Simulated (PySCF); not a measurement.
Species: C4H9NSi.
Atom-mapped SMILES: `[CH2:1]=[N:2][SiH2:3][CH:4]1[CH2:5][CH2:6]1` (hydrogens: H7, H8 on C1; H9, H10 on Si3; H11 on C4; H12, H13 on C5; H14, H15 on C6)

Level: CAM-B3LYP/def2-SVPD in PySCF, non-relativistic, on one gas-phase PBE0-D3(BJ)/def2-SVP geometry that isn't relaxed in the solvent. The solvent is an IEF-PCM continuum (van der Waals radii × 1.2). Specific hydrogen bonds and non-electrostatic terms are outside this model.

Gas phase at CAM-B3LYP/def2-SVPD: HOMO -8.44 eV, LUMO 0.34 eV, dipole 1.25 D.

Problem. What does the continuum do to the energy, the frontier levels and the dipole at CAM-B3LYP/def2-SVPD in methanol and dimethylsulfoxide?

Solution. 
```json
{"solvent": "methanol", "ε": "32.61", "E(solvent) − E(gas) (kJ/mol)": "-14.85", "polarisation term (kJ/mol)": "-17.89", "distortion of the solute (kJ/mol)": "3.04", "HOMO (eV)": "-8.53", "LUMO (eV)": "0.39", "dipole (D)": "1.82"}
{"solvent": "dimethylsulfoxide", "ε": "46.83", "E(solvent) − E(gas) (kJ/mol)": "-15.12", "polarisation term (kJ/mol)": "-18.29", "distortion of the solute (kJ/mol)": "3.17", "HOMO (eV)": "-8.53", "LUMO (eV)": "0.39", "dipole (D)": "1.83"}
```

The polarisation term is half the interaction of the solute with the surface charges that it induces; the rest is the cost of distorting the solute's density. The sum is the electrostatic part of solvation alone. From methanol to dimethylsulfoxide the lowering changes by a factor 1.02, Onsager's factor (ε − 1)/(2ε + 1) by 1.01 and ε itself by 1.4.

Problem. Which radius a makes the point-dipole formula ΔE = −[(ε − 1)/(2ε + 1)]·μ²/a³ give the value in dimethylsulfoxide, with the gas-phase dipole?

Solution. μ = 0.490 au and |ΔE| = 0.00576 Eh give a = 1.44 Å; the farthest nucleus lies 3.93 Å from the centroid of the nuclei, so such a sphere wouldn't even hold the nuclei. The formula assumes a rigid point dipole at the centre of a sphere.

Problem. How does the static polarisability (CAM-B3LYP/def2-SVPD, frozen core, with the continuum's full static response) change?

Solution. 
| medium | isotropic (au) | principal values (au) | ⟨r²⟩ of the electrons (bohr²) |
| --- | --- | --- | --- |
| gas | 80.2 | 69.8, 74.2, 96.7 | 896.6 |
| methanol | 107.2 | 96.4, 102.1, 123.1 | 895.5 |
| dimethylsulfoxide | 107.7 | 96.9, 102.7, 123.6 | 895.5 |

The isotropic value in dimethylsulfoxide is 1.34 times the gas-phase one; no cavity-field correction is applied. ⟨r²⟩ is taken about the centre of nuclear charge.

Shape of the structure used: `[CH2:1]=[N:2][SiH2:3][CH:4]1[CH2:5][CH2:6]1`: C1–N2–Si3–C4 -119°, N2–Si3–C4–C5 85°.

Timing: 3 timed runs behind this (TDDFT CAM-B3LYP/def2-SVPD; inputs of 15 atoms) took 59 to 92 s of wall time each, on one thread (processor not recorded).
